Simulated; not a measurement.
Computed with an electronic-structure code on PBE0-D4/def2-TZVP structures; ΔE is electronic, products minus reactants. CCSD(T)/CBS is the MP2 limit (def2-TZVPP, def2-QZVPP) plus CCSD(T) − MP2 in def2-TZVPP, frozen cores. Functionals use def2-TZVPP. Elements past krypton have def2 core potentials. For In outer-core shells are correlated without core-valence functions, which leaves a few kJ/mol of doubt a bond. One conformer a species, not always the lowest.

`CC[Si]CC` + `[OH][InH2]` → `CC[SiH]` + `CC[O][InH2]`  (redistribution)

Q: Is it downhill or uphill in electronic energy at CCSD(T)/CBS, and by how much? (An estimate is asked.)

A: The calculation gave: Uphill: ΔE = +81.5 kJ/mol.

Q: What do these levels give: r2SCANh-D4, PBE, r2SCAN, RPA@PBE/def2-TZVPP, CCSD(T)/def2-SVP, MP2/CBS(def2)? (An estimate is asked.)

A: the program gave: r2SCANh-D4 80.5, PBE 76.7, r2SCAN 78.8, RPA@PBE/def2-TZVPP 70.2, CCSD(T)/def2-SVP 53.8, MP2/CBS(def2) 91.8 kJ/mol.

Q: What do rigid-rotor, harmonic-oscillator terms from PBE0-D4/def2-TZVP frequencies (298.15 K, 1 bar) make of the CCSD(T)/CBS value? (Estimate.)

A: Computed: ΔZPE = -5.2 kJ/mol, ΔH = +75.6 kJ/mol, ΔS = 3 J/(mol·K), ΔG = +74.8 kJ/mol. Modes under 50 cm⁻¹ make the entropy rough.

Largest T1 diagnostic among the species: 0.017.

At CCSD(T), def2-SVP lies −27.8 kJ/mol from the extrapolated value and def2-TZVPP −3.2 kJ/mol. In def2-TZVPP, CCSD(T) changes the Hartree–Fock value by +19.5 kJ/mol (the triples alone add +2.4 kJ/mol) and MP2 changes it by +29.8 kJ/mol.

Wall-clock times of runs on species here (5 to 15 atoms): PBE0-D4/def2-TZVPP single point (4 runs), 0.96 to 4.4 s each; PBE0-D4/def2-TZVP vibrational analysis (4 runs), 24 s to 5.3 min each. They ran on 2 to 4 threads of AMD EPYC 7R13 (where recorded). Some hosts were shared, so the times are rough. The program was a development build.
